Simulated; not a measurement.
Results of a calculation; reference values are marked as such.
All-electron atom: At39+ in [Kr] 4d10. Code: a radial shooting solver on a logarithmic mesh with Libxc functionals. Model: Dirac Kohn-Sham, relativistic LDA (MacDonald-Vosko exchange, VWN5 correlation), spin-unpolarised, spherical densities, finite nucleus; Fermi nuclear charge, rms radius 5.5391 fm.

X-ray form factor f0, the Fourier transform of the density (f0(0) = 46):

| sin(theta)/lambda (1/angstrom) | f0 (electrons) |
|---|---|
| 0.05 | 45.942 |
| 0.1 | 45.768 |
| 0.15 | 45.480 |
| 0.2 | 45.081 |
| 0.25 | 44.577 |
| 0.3 | 43.973 |
| 0.4 | 42.495 |
| 0.5 | 40.710 |
| 0.6 | 38.696 |
| 0.8 | 34.288 |
| 1 | 29.858 |
| 1.25 | 24.948 |
| 1.5 | 21.106 |
| 2 | 16.344 |

The calculation behind this took 0.08 s (wall time) on one thread (processor not recorded).
